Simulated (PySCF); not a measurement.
Hf(eta5-pyrrolyl)Cl3, C4H4Cl3HfN (singlet state).
Structure used (PBE0-D3(BJ)/def2-SVP), in Å, numbered top down from 1:
```xyz
13
C4H4Cl3HfN angstrom
Hf    -0.1143   -0.3121   -1.2844
N     -0.7529   -1.0604    0.8672
C     -1.2095    0.2244    0.8385
C     -0.1409    1.1433    0.8719
C      1.0348    0.3645    0.9479
C      0.6069   -0.9785    0.9526
H     -2.2772    0.4380    0.7682
H     -0.2100    2.2289    0.8239
H      2.0627    0.7226    0.9682
H      1.2214   -1.8800    0.9870
Cl     2.0858   -0.3234   -2.1140
Cl    -1.1427    1.5363   -2.3066
Cl    -1.1337   -2.1558   -2.2982
```

Method: PBE0-D3(BJ)/def2-SVP geometry optimisation, gas phase, def2 core potentials past Kr (PySCF).

(1) Which atoms are bound to Hf1, and at what distances?

(2) List the angles at Hf1, the widest 15.

(3) Describe the arrangement about Hf1 in numbers.

(4) What are the other bond lengths?

(5) Give some angles away from the centre.

Answers

(1) 8 atoms: Cl13 2.338 Å, Cl12 2.349 Å, Cl11 2.351 Å, N2 2.366 Å, C6 2.443 Å, C3 2.448 Å, C5 2.600 Å, C4 2.602 Å. The nearest atom not counted as bound is H10, at 3.07 Å (others tie with it).

(2) 
```json
{"angle": "C4–Hf1–Cl13", "degrees": "142.8", "distance of the outer atoms (Å)": "4.68"}
{"angle": "C5–Hf1–Cl13", "degrees": "140.4", "distance of the outer atoms (Å)": "4.65"}
{"angle": "C6–Hf1–Cl12", "degrees": "137.9", "distance of the outer atoms (Å)": "4.47"}
{"angle": "C3–Hf1–Cl11", "degrees": "136.5", "distance of the outer atoms (Å)": "4.46"}
{"angle": "N2–Hf1–Cl11", "degrees": "124.9", "distance of the outer atoms (Å)": "4.18"}
{"angle": "N2–Hf1–Cl12", "degrees": "121.8", "distance of the outer atoms (Å)": "4.12"}
{"angle": "C5–Hf1–Cl12", "degrees": "111.2", "distance of the outer atoms (Å)": "4.09"}
{"angle": "C3–Hf1–Cl13", "degrees": "110.7", "distance of the outer atoms (Å)": "3.94"}
{"angle": "C6–Hf1–Cl13", "degrees": "108.1", "distance of the outer atoms (Å)": "3.87"}
{"angle": "C4–Hf1–Cl11", "degrees": "107.7", "distance of the outer atoms (Å)": "4.00"}
{"angle": "Cl11–Hf1–Cl12", "degrees": "105.1", "distance of the outer atoms (Å)": "3.73"}
{"angle": "Cl11–Hf1–Cl13", "degrees": "104.5", "distance of the outer atoms (Å)": "3.71"}
{"angle": "Cl12–Hf1–Cl13", "degrees": "103.9", "distance of the outer atoms (Å)": "3.69"}
{"angle": "C6–Hf1–Cl11", "degrees": "92.6", "distance of the outer atoms (Å)": "3.47"}
{"angle": "N2–Hf1–Cl13", "degrees": "91.6", "distance of the outer atoms (Å)": "3.37"}
```

(3) Angles from 31.5° to 142.8°. Some of the bound atoms are bonded to each other. The Hf–C distances aren't all alike: 2.443 to 2.602 Å. The Hf–Cl distances aren't all alike: 2.338 to 2.351 Å.

(4) N2–C3, N2–C6 1.364 Å; C3–C4, C5–C6 1.410 Å; C4–C5 1.412 Å. (A selection.)

(5) Hf1–N2–C3 76.9°, C3–N2–C6 106.2°, Hf1–C3–N2 70.3°, Hf1–C3–C4 79.9°, N2–C3–C4 111.1°, Hf1–C4–C3 67.9°, Hf1–C4–C5 74.2°, C3–C4–C5 105.8°.

Point group: near Cs, missed by 0.18 Å at most; the miss may be what the optimiser left on a soft mode. Charge 0, singlet. Whether it is a minimum is left open (no frequencies).

The PBE0-D3(BJ)/def2-SVP geometry optimisation behind this (13 atoms in its input) needed 7.2 min of wall time on one thread of Intel Xeon Platinum 8259CL, with a peak memory of 0.81 GiB. The host was shared with other jobs.
